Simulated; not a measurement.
A set of 12 reactions (group exchange), with CCSD(T)/CBS values in kJ/mol:

```
                                                                     reaction      ΔE
                                     `C[Se]BCl` + `C#N` → `N#CBCl` + `C[SeH]`    45.8
                                          `FCCl` + `OBCl` → `OB(Cl)CCl` + H–F   -97.5
                       `CC[SiH](Cl)OC` + `C=CCC` → `CC/C=C/CC` + `CO[SiH2]Cl`    36.1
                            `OCO[SiH2]S` + `[SnH4]` → `S[SiH2][SnH3]` + `OCO`    67.9
`[NH2][GeH2][Cl]` + `[NH2][GeH2][S]CF` → `[NH2][GeH2][S][GeH2][NH2]` + `FCCl`    34.2
               `[F][Zn][CH2][SeH]` + `CC(C)C` → `C[CH](C)[Zn][F]` + `CC[SeH]`    22.7
            `O[SiH2][SiH2][SiH2]Cl` + `CSC` → `CSC[SiH2]O` + `[SiH3][SiH2]Cl`    -7.3
                    `Cl[SiH2]S[SiH2]Cl` + CH₃NH₂ → `NC[SiH2]Cl` + `S[SiH2]Cl`    71.8
                    `[SiH3]NCBCl` + `C=C=C(C)S` → `C=C=C(C)BCl` + `[SiH3]NCS`   -40.6
           `C=C([SeH])CO` + `[BH2][AlH][OH]` → `[OH][AlH][BH][SeH]` + `C=CCO`  -153.5
                                             `SCCCS` + `CF` → `FCCCS` + CH₃SH   -11.5
             `FCC(F)Br` + `[BH2][AlH][O]C` → `[BH2][Al]([CH2]F)[O]C` + `FCBr`    -3.7
```

Isolated molecules relaxed with PBE0-D4/def2-TZVP; ΔE leaves out vibrations. CCSD(T)/CBS is the MP2 limit (def2-TZVPP, def2-QZVPP) plus CCSD(T) − MP2 in def2-TZVPP, frozen cores. This one scheme is used for every species. DFT in def2-TZVPP. Elements past krypton have def2 core potentials. For Br, Ge, Se, Sn outer-core shells are correlated without core-valence functions, which leaves a few kJ/mol of doubt a bond. Scalar relativity is left out up to krypton. One conformer a species, not always the lowest.

**Question.** Give the mean, mean absolute and largest difference (level minus CCSD(T)/CBS, kJ/mol) for: PBE-D4, r2SCAN-D4, ωB97X-V, B2PLYP, PBE, r2SCAN, MP2/def2-TZVPP, SCS-MP2/def2-TZVPP, CCSD/def2-TZVPP, CCSD(T)/def2-TZVPP, MP2/def2-QZVPP, SCS-MP2/def2-QZVPP, HF/CBS(def2), CCSD/CBS(def2). (An estimate is asked.)

**Answer.** The calculation gave: 
```
             level  mean  mean absolute  largest
            PBE-D4  -1.4            5.3    -13.1
         r2SCAN-D4   0.5            4.0     12.5
           ωB97X-V   1.9            4.7     15.7
            B2PLYP   0.2            5.1     15.4
               PBE  -1.8            7.9     18.2
            r2SCAN   0.4            4.4     14.2
    MP2/def2-TZVPP   0.5            3.1      9.1
SCS-MP2/def2-TZVPP   1.4            4.2     12.6
   CCSD/def2-TZVPP   0.9            3.6      8.8
CCSD(T)/def2-TZVPP   0.5            2.4      7.9
    MP2/def2-QZVPP   0.3            3.0     -7.3
SCS-MP2/def2-QZVPP   1.2            3.3      8.5
      HF/CBS(def2)   4.0           12.1     31.8
    CCSD/CBS(def2)   0.4            1.5     -3.1
```

The largest T1 diagnostic in the set is 0.014, for `[OH][AlH][BH][SeH]` (customary mark 0.02).

CCSD(T)/CBS is a level of theory with its own doubt, and the functionals carry their triple-zeta basis error, so these figures describe this set and don't rank the functionals.

Wall-clock times of runs on species here (2 to 18 atoms): PBE-D4/def2-TZVPP single point (47 runs), 0.2 to 16 s each on 2 to 8 threads, plus one NVIDIA H100 GPU for 3 of the runs; r2SCAN-D4/def2-TZVPP single point (47 runs), 0.5 to 30 s each on 2 to 8 threads, plus one NVIDIA H100 GPU for 3 of the runs; wB97X-V/def2-TZVPP single point (47 runs), 0.4 to 16 s each on 2 to 8 threads, plus one NVIDIA H100 GPU for 3 of the runs; MP2/def2-QZVPP single point (37 runs), 3.1 to 45 s each on 2 to 4 threads, plus one NVIDIA H100 GPU for 5 of the runs; PBE0-D4/def2-TZVP relaxation (46 runs), 0.76 s to 2.3 min each on 2 to 8 threads, plus one NVIDIA H100 GPU for 5 of the runs; PBE0-D4/def2-TZVP vibrational analysis (34 runs), 1.2 s to 4 min each on 2 to 8 threads. They ran on various AMD EPYC, Arm Neoverse and Intel Xeon processors (where recorded). Some hosts and some GPUs were shared, and the program was a development build.
